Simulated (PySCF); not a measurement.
**CmC: f occupation and spin**

Unrestricted PBE0; basis Cm ANO-RCC-VDZP, C ANO-RCC-VDZP; spin-free X2C with a Gaussian nucleus; PySCF 2.14. The search starts from ions with several 5f fillings and holds each by maximum overlap.

The lowest solution of each spin and filling, followed along the bond (rough minima from three points):

```csv
2Ms+1,5f population,⟨S²⟩ at the start,R at minimum (Å),Te (eV)
11,7.10,30.02,2.06,0.00
7,7.19,13.78,2.03,0.00
9,7.16,20.78,2.05,0.25
9,7.76,20.02,2.07,2.50
```

Solutions at the starting distance of 2.042 Å, counted from the lowest; the search is not exhaustive:

```
2Ms+1  5f population  E (eV)   ⟨S²⟩  ⟨Lz²⟩  μ (D)
   11           7.10    0.00  30.02    1.0  -4.75
    7           7.19    0.00  13.78    1.0  -4.50
    9           7.16    0.25  20.78    1.0  -4.41
   11           7.15    0.39  30.01    0.0  -4.60
    7           7.20    0.47  13.83    0.0  -4.35
    9           7.17    0.72  20.89    2.0  -4.48
    7           7.18    0.80  13.08    0.0  -6.57
    9           7.13    1.49  20.98    0.0  -2.56
   11           7.06    1.72  30.02    5.0  -5.58
   11           7.05    1.84  30.32    4.0  -3.57
    9           7.76    2.51  20.02    5.0  -5.07
```

Partly filled real f orbitals mix terms, so no term symbols are given. A positive dipole means Cm(−)C(+).

These are scalar-relativistic numbers at best; spin–orbit coupling would shift them, the dissociation energy most. With d or f electrons several states lie close, and the lowest PBE0 determinant need not be the measured ground state.

A run of the PySCF calculation behind this (2 atoms in its input) took 6.9 min of wall time on 2 threads of Intel Xeon Platinum 8375C (Ice Lake). The host was shared, so the time is rough.
